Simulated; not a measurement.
`C1[SiH2]C[AsH]1` and `C1NC[SiH2]1` differ in one element.

PBE0-D4/def2-TZVP geometries, multiplicity 1.

Scalar relativity is left out up to krypton.

```csv
property,`C1[SiH2]C[AsH]1`
HOMO energy (B3LYP/def2-TZVPP) / eV,-6.45
HOMO energy (ωB97M-V/def2-TZVPP) / eV,-8.71
HOMO–LUMO gap (PBE/def2-TZVPP) / eV,4.51
LUMO energy (ωB97M-V/def2-TZVPP) / eV,1.38
size of the dipole moment (ωB97M-V/def2-TZVPP) / D,0.29
HOMO–LUMO gap (ωB97M-V/def2-TZVPP) / eV,10.08
```

(1) What does the change do to each property? (Estimate.)

Results:

(1) Computed: 
```
                                          property  `C1NC[SiH2]1`  shift
               HOMO energy (B3LYP/def2-TZVPP) / eV          -6.31   0.14
             HOMO energy (ωB97M-V/def2-TZVPP) / eV          -8.90  -0.19
               HOMO–LUMO gap (PBE/def2-TZVPP) / eV           4.56   0.05
             LUMO energy (ωB97M-V/def2-TZVPP) / eV           1.82   0.44
size of the dipole moment (ωB97M-V/def2-TZVPP) / D           1.08   0.79
           HOMO–LUMO gap (ωB97M-V/def2-TZVPP) / eV          10.72   0.64
```

With PBE0 the HOMO rises by 0.10 eV and the LUMO rises by 0.56 eV, so the gap widens by about 0.46 eV. PBE moves the HOMO by 0.48 eV and ωB97M-V by -0.19 eV. Dipoles are sizes alone; their direction can turn.

B3LYP here is the variant with VWN-RPA as its local correlation; programs differ in this.

Positive LUMOs are unbound, so they and the gaps depend on the basis.

Wall times of runs on species here (11 atoms): PBE0-D4/def2-TZVPP single point (2 runs), 3.7 to 3.8 s each on 2 to 4 threads; B97M-V/def2-TZVPP single point, 13 s on 2 threads; PBE0-D4/def2-TZVP relaxation (2 runs), 27 to 94 s each on 2 to 4 threads; PBE0-D4/def2-TZVP vibrational analysis, 3.2 min on 2 threads. The processor was Arm Neoverse V1. The hosts were shared with other jobs. The program was a development build.
